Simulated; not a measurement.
Cf+, configuration [Rn] 5f10 7s1. All-electron calculation, non-relativistic Kohn-Sham, PBE, spin-polarised, spherical densities, point nucleus; open shells are filled with parallel spins first (spin-orbit coupling, left out, can overturn this in heavy ions); relativity is left out, which matters for an element this heavy. Program: a radial shooting solver on a logarithmic mesh with Libxc functionals.

Local quantities along the radius. ELF = 1/(1 + alpha^2) is the electron localisation function; alpha = (tau - tau_W)/tau_unif compares the Pauli kinetic energy density with that of the uniform gas (summed over spins).

r (bohr)	ELF	alpha
0.0006014	0.999	0.02390
0.0007057	0.999	0.02457
0.0008348	0.999	0.02541
0.0009797	0.999	0.02640
0.00115	0.999	0.02761
0.001349	0.999	0.02910
0.001583	0.999	0.03096
0.001858	0.999	0.03329
0.002198	0.999	0.03643
0.002579	0.998	0.04031
0.003027	0.998	0.04539
0.003552	0.997	0.05219
0.004168	0.996	0.06148
0.004891	0.994	0.07448
0.005786	0.991	0.09434
0.00679	0.985	0.1227
0.007968	0.973	0.1663
0.009351	0.948	0.2351
0.01097	0.893	0.3460
0.01288	0.785	0.5232
0.01523	0.607	0.8039
0.01788	0.438	1.133
0.02098	0.345	1.379
0.02462	0.351	1.361
0.02889	0.447	1.112
0.03417	0.592	0.8307
0.0401	0.686	0.6759
0.04706	0.699	0.6555
0.05523	0.622	0.7791
0.06481	0.482	1.037
0.07606	0.391	1.249
0.08997	0.439	1.131
0.1056	0.578	0.8551
0.1239	0.665	0.7093
0.1454	0.613	0.7940
0.1706	0.431	1.149
0.2002	0.342	1.388
0.2369	0.492	1.015
0.278	0.678	0.6885
0.3262	0.715	0.6308
0.3828	0.558	0.8898
0.4492	0.286	1.580
0.5314	0.312	1.484
0.6236	0.598	0.8199
0.7318	0.697	0.6590
0.8588	0.603	0.8109
1.008	0.433	1.143
1.183	0.362	1.329
1.399	0.446	1.115
1.642	0.562	0.8836
1.927	0.580	0.8502
2.261	0.452	1.101
2.653	0.223	1.865
3.113	0.115	2.779
3.683	0.225	1.858
4.322	0.682	0.6830
5.072	0.950	0.2283
5.952	0.993	0.08160
6.985	0.999	0.03176
8.197	1.000	0.01396
9.696	1.000	0.007128
11.38	1.000	0.004669

On this mesh the ELF has minima near r = 0.021, 0.076, 0.20, 0.45, 1.2, 3.1 bohr, which separate the shells, and maxima near 0.047 (0.70), 0.12 (0.67), 0.33 (0.72), 0.73 (0.70), 1.9 (0.58).

Self-consistent cycle (total energy in hartree, residual of the potential): 1: -29819.16520, 6e+00; 2: -29821.47007, 3e+00; 3: -29821.92948, 1e+00; 4: -29821.93278, 2e-01; 5: -29821.93760, 9e-02; 6: -29821.93908, 3e-02; 7: -29821.93927, 7e-03; 8: -29821.93928, 4e-04; 9: -29821.93928, 3e-04; 10: -29821.93928, 1e-04; 11: -29821.93928, 2e-05; 12: -29821.93928, 3e-07; 13: -29821.93928, 1e-08.

The calculation behind this needed 0.26 s of wall time on one thread (processor not recorded).
